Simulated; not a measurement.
Reaction (formal exchange of groups at the Si–C bond): `C[SiH2]C1C=N1` + `[F][SbH][SH]` → `C[SiH2][SbH][SH]` + `FC1C=N1`

Computed with an electronic-structure code on PBE0-D4/def2-TZVP structures; ΔE is electronic, products minus reactants. CCSD(T)/CBS adds triple-zeta CCSD(T) − MP2 to the extrapolated MP2 energy (def2 sets, frozen cores). DFT in def2-TZVPP. B3LYP here is the variant with VWN-RPA as its local correlation; programs differ in this. HSE06 is defined as in plane-wave codes. def2 core potentials past Kr. For Sb outer-core shells are correlated without core-valence functions, which leaves a few kJ/mol of doubt a bond. One conformer a species, not always the lowest.

```tsv
level	ΔE (kcal/mol)	difference from CCSD(T)/CBS
PBE0-D4	9.8	-4.8
B3LYP-D4	14.0	-0.6
HSE06-D4	9.7	-4.9
ωB97X-V	13.0	-1.6
ωB97M-V	13.4	-1.2
PBE0	10.6	-4.0
MP2/def2-SVP	9.1	-5.5
SCS-MP2/def2-TZVPP	14.9	0.3
CCSD/def2-TZVPP	12.5	-2.1
MP2/def2-QZVPP	15.2	0.6
CCSD(T)/CBS	14.6	0
```

Question: What do rigid-rotor, harmonic-oscillator terms from PBE0-D4/def2-TZVP frequencies (298.15 K, 1 bar) make of the CCSD(T)/CBS value? (Best estimate.)

Answer: the program gave: ΔZPE = +0.6 kcal/mol, ΔH = +15.2 kcal/mol, ΔS = -4 J/(mol·K), ΔG = +15.5 kcal/mol. Modes under 50 cm⁻¹ make the entropy rough.

Largest T1 diagnostic among the species: 0.014.

From PBE to PBE0 (25 % exact exchange), in def2-TZVPP and without D4, ΔE moves by −2.1 kcal/mol. Leaving LDA and LC-ωPBE aside and taking each functional with its dispersion term where it has one, the values, not all of them listed here, spread over 6.8 kcal/mol, from HSE06-D4 to B97M-V. LDA lies −3.9 kcal/mol from PBE without D4. The D4 term adds −1.3 kcal/mol with B3LYP and −0.7 kcal/mol with PBE0; it sums over pairs of atoms, weighted by their polarisabilities, and B3LYP, whose exchange is more repulsive, gets the larger term.

CCSD(T)/CBS has its own doubt, a few kJ/mol and more with outer-core shells, so smaller differences from it don't rank the levels.

Wall-clock times of runs on species here (5 to 12 atoms): LC-wPBE/def2-TZVPP single point (4 runs), 1.5 to 2.5 s each; CCSD(T)/def2-SVP single point (4 runs), 1.3 to 4.6 s each; wB97X-V/def2-TZVPP single point (4 runs), 4.5 to 8 s each; wB97M-V/def2-TZVPP single point (4 runs), 6 to 12 s each; PBE0-D4/def2-TZVP relaxation (4 runs), 13 to 38 s each; PBE0-D4/def2-TZVP vibrational analysis (4 runs), 44 s to 2.6 min each. They ran on 2 to 4 threads of various Arm Neoverse and Intel Xeon processors (where recorded). Some hosts were shared with other jobs. The program was a development build.
